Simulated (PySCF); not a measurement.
Computed with PBE-D3(BJ)/def2-TZVP // PBE-D3(BJ)/def2-SVP (PySCF 2.14.0). Gas-phase values, no solvent. One relaxed conformer stands for a flexible species; it need not be the lowest. 

Reference species: [Hf(F)3(Cl)] (neutral, multiplicity 1).

```yaml
HOMO–LUMO gap: 6.39 eV
charge on the central atom (Mulliken): 1.44 e
mean_distance_from_the_central_atom_to_its_bonded_neighbours: 2.022 Å
```

Changed species: [Hf(F)3(OCH3)] (Y = OCH3; the reference has Y = Cl).

**Question.** Give the shifts of the HOMO–LUMO gap, charge on the central atom (Mulliken) and mean distance from the central atom to its bonded neighbours.

**Answer.** the HOMO–LUMO gap falls by 0.14 eV, to 6.25 eV; the charge on the central atom (Mulliken) goes up by 0.04 e, to 1.48 e; the mean distance from the central atom to its bonded neighbours drops by 0.098 Å, to 1.924 Å.
